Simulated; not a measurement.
Correlation energies from several functionals, in hartree. Species: Ac+ [Rn] 7s2; Ar [Ar]. Calculated with a radial shooting solver on a logarithmic mesh with Libxc functionals: non-relativistic Kohn-Sham, exchange-only PBE, spin-polarised, spherical densities, point nucleus. Every spin shell is full or empty, so the densities are truly spherical. Functionals are evaluated on that one density, not self-consistently.

functional,Ac+,Ar
PW92,-9.2502,-1.4222
Wigner,-4.7462,-0.92923
Chachiyo,-9.1531,-1.3964
PBE,-5.4606,-0.70226
PBEsol,-6.1096,-0.81523
P86,-6.1477,-0.79825
AM05,-8.7277,-1.2919
OP (B88),-4.6887,-0.72444
revTPSS,-5.5061,-0.72409
r2SCAN,-5.5288,-0.69781

Run times: of two timed runs behind this, the shorter took 0.19 s of wall time and the longer 0.45 s, on one thread (processor not recorded).
